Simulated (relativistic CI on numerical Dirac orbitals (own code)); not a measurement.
**Level scheme of Fl11+**

Computed by Dirac-Coulomb-Breit CI, KLI orbitals optimised for each configuration, QED by a radiative potential, unscaled Slater integrals (own radial code, finite nucleus).

Configuration list (outside the closed core [Xe] 4f14 5d10 6s2): 5f14 6p6 6d3, 5f14 6p6 6d2 7s, 5f14 6p6 6d2 6f, 5f14 6p6 6d2 7p, 5f14 6p5 6d4, 5f14 6p6 6d 7s 7p, 5f14 6p6 6d 6f 7s, 5f14 6p6 6d2 6g, 5f14 6p6 6d2 7d, 5f14 6p6 6d2 5g, 5f14 6p6 6d2 8s, 5f14 6p5 6d3 6f, 5f14 6p6 6d 5g 7p, 5f14 6p6 6d2 8p, 5f14 6p5 6d3 7s, 5f13 6p6 6d4, 5f14 6p6 6d 5g 6f, 5f14 6p6 6d2 7f, 5f13 6p6 6d3 5g, 5f14 6p6 6d2 9s, 5f14 6p6 6d 6g 7p, 5f13 6p6 6d3 7s, 5f14 6p6 6d2 9p, 5f14 6p6 6d 7s2, 5f14 6p6 6f 7s2, 5f14 6p6 7s2 7p, 5f14 6p6 6g 7s2, 5f14 6p6 7s2 7d, 5f14 6p6 6d 6f2, 5f14 6p6 6f2 7s, 5f14 6p6 6f3, 5f14 6p6 6f2 7p, 5f14 6p6 6f2 6g, 5f14 6p6 6f2 7d, 5f14 6p6 6d 5g2, 5f14 6p6 5g2 7s, 5f14 6p6 5g2 6f, 5f14 6p6 5g2 7p, 5f14 6p6 5g2 6g, 5f14 6p6 5g2 7d, 5f14 6p6 6d 7p2, 5f14 6p6 7s 7p2, 5f14 6p6 6f 7p2, 5f14 6p6 7p3, 5f14 6p6 6g 7p2, 5f14 6p6 7p2 7d, 5f14 6p6 6d 5g 7s, 5f14 6p6 5g 7s2, 5f14 6p6 5g 6f 7s, 5f14 6p6 5g 7s 7p, 5f14 6p6 5g 6g 7s, 5f14 6p6 5g 7s 7d, 5f14 6p6 6d 6f 7p, 5f14 6p6 6f 7s 7p, 5f14 6p6 6f 6g 7p, 5f14 6p6 6f 7p 7d, 5f14 6p6 6d 6g 7s, 5f14 6p6 6f 6g 7s, 5f14 6p6 6g 7s 7p, 5f14 6p6 6g2 7s, 5f14 6p6 6g 7s 7d, 5f14 6p6 6d 6g2, 5f14 6p6 6f 6g2, 5f14 6p6 6g2 7p, 5f14 6p6 6g3, 5f14 6p6 6g2 7d. Double excitations out of closed p, d and f shells are left out; levels of such configurations are missing from the list, as are those of other unlisted configurations, and high levels can miss mixing partners. These lack a partner that the ground configuration has and come out too high: 5f14 6p6 6d2 5g, 5f14 6p6 6d2 8s, 5f14 6p5 6d3 6f, 5f14 6p6 6d2 8p, 5f14 6p5 6d3 7s.

The lowest level is 5f14 6p6 6d3 4F_3/2, with 52 % of that term; Hund's rules for 5f14 6p6 6d3 give 4F with J = 3/2, in agreement.

```csv
No.,Configuration,Term,J,E (cm⁻¹),%,Next component (%),Lifetime (s)
1,5f14 6p6 6d3,4F,3/2,0,52,34 2D,
2,5f14 6p6 6d3,4F,5/2,38545,85,13 2D,6.68e-04
3,5f14 6p6 6d3,4P,3/2,45611,38,30 2P,8.03e-04
4,5f14 6p6 6d3,2G,7/2,49490,45,40 4F,4.19e-02
5,5f14 6p6 6d3,2H,9/2,50544,42,42 2G,1.08e+02
6,5f14 6p6 6d3,4P,1/2,51227,57,42 2P,2.04e-03
7,5f14 6p6 6d3,4P,5/2,74609,47,32 2D,2.95e-03
8,5f14 6p6 6d3,4F,7/2,87916,58,39 2G,3.25e-04
9,5f14 6p6 6d3,4F,9/2,92539,52,42 2H,5.68e-04
10,5f14 6p6 6d3,4P,3/2,98209,42,38 2D,2.50e-04
11,5f14 6p6 6d3,2P,1/2,99802,56,42 4P,4.11e-04
12,5f14 6p6 6d3,2H,11/2,103320,99,1 5f14 6p5 6d3 6f 2H,1.30e-03
13,5f14 6p6 6d3,2D,5/2,104614,43,27 4P,5.25e-04
14,5f14 6p6 6d3,2D,5/2,111266,47,36 2F,7.82e-04
15,5f14 6p6 6d3,2F,7/2,113369,82,15 2G,9.43e-04
16,5f14 6p6 6d3,2D,3/2,132732,60,30 2P,3.50e-04
17,5f14 6p6 6d3,2G,9/2,141357,52,32 4F,2.54e-04
18,5f14 6p6 6d3,2D,3/2,157897,63,25 2P,2.44e-04
19,5f14 6p6 6d3,2D,5/2,169737,63,21 2F,1.65e-04
20,6d2(3F) 7s,4F,3/2,196566,81,17 2D,3.12e-05
21,6d2(3F) 7s,4F,5/2,203135,50,24 2F,1.95e-05
22,6d2(3P) 7s,4P,1/2,223956,66,23 2S,1.65e-05
23,6d2(3F) 7s,4F,7/2,242636,89,9 2F,1.96e-05
24,6d2(3F) 7s,4F,5/2,248363,46,20 2F,1.78e-05
25,6d2(3P) 7s,4P,3/2,254706,85,10 2D,1.73e-05
26,6d2(1G) 7s,2G,9/2,258212,51,48 4F,1.72e-05
27,6d2(3F) 7s,2F,5/2,258748,48,38 4P,1.32e-05
28,6d2(3P) 7s,2P,3/2,266133,39,38 2D,1.43e-05
29,6d2(1G) 7s,2G,7/2,266848,70,28 2F,1.48e-05
30,6d2(3P) 7s,2P,1/2,272432,75,21 4P,1.25e-05
31,6d2(3F) 7s,4F,9/2,297697,52,48 2G,1.48e-05
32,6d2(1D) 7s,2D,5/2,306450,51,41 4P,1.37e-05
33,6d2(3F) 7s,2F,7/2,309677,61,28 2G,1.13e-05
34,6d2(3P) 7s,2P,3/2,317170,57,34 2D,1.18e-05
35,6d2(3F) 7p,4G°,5/2,318114,53,36 2F°,1.38e-10
36,6d2(3F) 7p,2D°,3/2,330103,40,35 4F°,3.47e-11
37,6d2(1S) 7s,2S,1/2,336509,73,13 4P,1.23e-05
38,6d2(3P) 7p,4D°,1/2,346925,42,39 2P°,4.28e-11
39,6d2(3F) 7p,4G°,7/2,369561,56,17 2G°,6.20e-11
40,6d2(3F) 7p,4F°,5/2,370436,35,24 2D°,4.48e-11
41,6d2(3P) 7p,4D°,3/2,378613,28,28 2D°,4.80e-11
42,6d2(3P) 7p,4P°,1/2,381469,45,28 4D°,4.69e-11
43,6d2(1G) 7p,2H°,9/2,384086,43,34 2G°,5.37e-11
44,6d2(3P) 7p,2D°,5/2,384857,26,26 2F°,3.33e-11
45,6d2(1G) 7p,2F°,7/2,389054,41,27 2G°,3.04e-11
46,6d2(3P) 7p,4D°,3/2,389965,36,29 2P°,3.30e-11
47,5f14 6p6 6d 7s2,2D,3/2,413732,98,1 5f14 6p6 6d 7p2 2D,2.98e-08
48,6d2(3F) 7p,4D°,7/2,426879,31,30 2F°,3.19e-11
49,6d2(3F) 7p,2G°,9/2,430626,32,25 2H°,3.59e-11
50,6d2(1D) 7p,2P°,3/2,433950,28,24 2D°,3.24e-11
51,6d2(1D) 7p,2F°,5/2,435753,35,28 2D°,3.53e-11
52,6p5 6d4(3P),4P°,3/2,447020,21,17 4D°,5.04e-10
53,6d2(1S) 7p,2P°,1/2,460349,75,15 4D°,3.37e-11
54,5f14 6p6 6d 7s2,2D,5/2,463353,98,1 5f14 6p6 6d 7p2 2D,2.92e-08
55,6d2(3F) 7p,4F°,3/2,465428,32,28 4D°,1.56e-11
56,6d2(3F) 7p,4F°,5/2,467072,32,28 2F°,1.61e-11
57,6d2(3F) 7p,4D°,1/2,468308,70,25 2P°,1.48e-11
58,6d2(3F) 7p,2G°,7/2,468405,37,25 4G°,1.55e-11
59,6p5 6d4(5D),6D°,5/2,474783,34,20 4D°,1.30e-09
60,6p5 6d4(5D),6D°,7/2,483711,29,17 4D°,9.95e-10
61,6p5 6d4(5D),4P°,1/2,486479,28,22 6D°,2.29e-10
62,6p5 6d4(3F),4F°,9/2,487518,29,20 6D°,5.62e-09
63,6p5 6d4(3P),2D°,3/2,488820,22,20 4F°,1.60e-10
64,6d2(1S) 7p,2P°,3/2,490983,21,19 4P°,1.91e-11
65,6d2(3F) 6f,4G°,5/2,491927,27,26 5f14 6p5 6d4 4G°,1.09e-10
66,6d2(3F) 6f,2G°,7/2,492048,19,13 5f14 6p5 6d4 2G°,2.65e-10
67,6p5 6d4(3F),4G°,11/2,498426,34,19 2H°,3.60e-09
68,6d2(1D) 6f,2P°,1/2,498527,37,19 4D°,2.93e-10
69,6d2(3F) 6f,4I°,9/2,499452,59,27 2H°,5.30e-10
70,6d2(3F) 6f,4H°,7/2,501020,41,18 2G°,2.71e-10
```

Energies count from the lowest computed level; ° marks odd parity; lifetimes are radiative, by E1, M1, E2, M2, E3 decay to levels of this space only. Percentages are summed over parent terms; the parents shown are those of the largest component, closed shells are left out there.

The mean weight of the leading LS term, summed over parents, in these 70 levels is 50 %, and that of the leading jj configuration (from the same eigenvectors) 91 %, so jj coupling describes them better and the LS labels are nominal.

At this charge energies of transitions that change n are usually good to better than 1 %, and those within a shell (Δn = 0) to a few per cent. Terms inside the open d or f shell come out 10 to 20 % too wide with unscaled integrals. Levels and lines within the n = 5 or 6 shells can be off by up to 10 % or somewhat more, and those that change n by about 2 %, since core polarisation is missing.

LS names give the leading component of a level, which can be under half, so a name can repeat, a term be missing and a line seem to break the LS rules.

Run time: the calculation behind this took 20 s of wall time on one thread of AMD EPYC 7R43 (Zen 3). The host was shared with other jobs, which can slow a run.
